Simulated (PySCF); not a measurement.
## Successive ionisation energies of francium

Calculated with PySCF 2.14, two-component X2C-1e (Gaussian nucleus, no Breit or QED terms), each ion in its own even-tempered basis; GMP2 freezes the deep shells of the larger ions and drops the highest virtual spinors; eV.

| ion | configuration | GHF (spin-free) | GHF (screened spin-orbit) | GMP2 (screened spin-orbit) | NIST | kind |
| --- | --- | --- | --- | --- | --- | --- |
| Fr⁷⁷⁺ | [Ne] | 23166.3 | 22359.4 | 22361.1 | 22330 ± 120 | theoretical |
| Fr⁷⁸⁺ | [He] 2s2 2p5 | 23565.6 | 22758.0 | 22759.7 | 22730 ± 120 | theoretical |
| Fr⁷⁹⁺ | [He] 2s2 2p4 | 23967.9 | 23193.1 | 23193.7 | 23170 ± 140 | theoretical |
| Fr⁸⁰⁺ | [He] 2s2 2p3 | 24501.9 | 23598.7 | 23599.2 | 23570 ± 150 | theoretical |
| Fr⁸¹⁺ | [He] 2s2 2p2 | 24911.6 | 27115.9 | 27118.0 | 27060 ± 160 | theoretical |
| Fr⁸²⁺ | [He] 2s2 2p1 | 25324.7 | 27625.6 | 27622.7 | 27590 ± 170 | theoretical |
| Fr⁸³⁺ | [He] 2s2 | 28308.7 | 28308.7 | 28315.4 | 28260 ± 190 | theoretical |
| Fr⁸⁴⁺ | [He] 2s1 | 28730.6 | 28730.6 | 28730.9 | 28683.4 ± 0.5 | theoretical |
| Fr⁸⁵⁺ | 1s2 | 114159.2 | 114159.2 | 114161.6 | 113821.9 ± 0.5 | theoretical |
| Fr⁸⁶⁺ | 1s1 | 116077.4 | 116077.4 | 116077.4 | 115857.5 ± 0.7 | theoretical |

(1) Where is the largest relative jump?

Results:

(1) From Fr⁸⁴⁺ to Fr⁸⁵⁺: 28730.9 to 114161.6 eV, where the electron removed from 1s2 comes from a deeper shell or subshell.
